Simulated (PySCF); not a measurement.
## Core levels of Au(CO)(OH) ([O+]#[C-]->[Au][OH], CHAuO₂)

Bonds: Au1-C2 1.878 Å, Au1-O4 1.935 Å, C2-O3 1.134 Å. O4 carries H5.

[PySCF 2.14 with density-fitted X2C routines: core levels; PBE0/pcJ-1 (dyall-v2z on Au), no solvent, finite nuclei, structure from PBE0-D3(BJ)/def2-SVP]

Spinor energies are not binding energies: they lack relaxation and carry the functional's self-interaction error, while the splittings of deep shells compare well with spectra.

Problem. List the spinor energies −ε of Au1 between 25 eV and 9 keV with their spin–orbit splittings (spin–orbit X2C-1e with SNSO screening).

Solution. 
```tsv
shell	−ε (eV)	splitting (eV)
3s	3385.9	
3p1/2	3120.6	406.04
3p3/2	2714.5	
3d3/2	2275.5	87.09
3d5/2	2188.4	
4s	746.3	
4p1/2	632.8	97.84
4p3/2	535.0	
4d3/2	349.2	18.45
4d5/2	330.7	
4f5/2	90.86	3.84
4f7/2	87.02	
5s	115.58	
5p1/2	78.21	16.79
5p3/2	61.42
```

Problem. What binding energies does ΔSCF with one localised hole give?

Solution. 
```csv
atom,line,binding energy (eV),−ε less binding energy (eV),partner line (eV)
Au1,4f7/2,91.93,-4.91,4f5/2 95.77
```

−ε falls short of the binding energy where the functional's self-interaction lifts the orbital by more than relaxation lowers the ion. The partner line adds the orbital splitting. Absolute values are off by a few eV, shifts between compounds are better.

Run time: the PySCF run behind this (5 atoms in its input) took 92 s on one thread of Intel Xeon 6975P-C, with a peak memory of 1.3 GiB. The host was shared with other jobs.
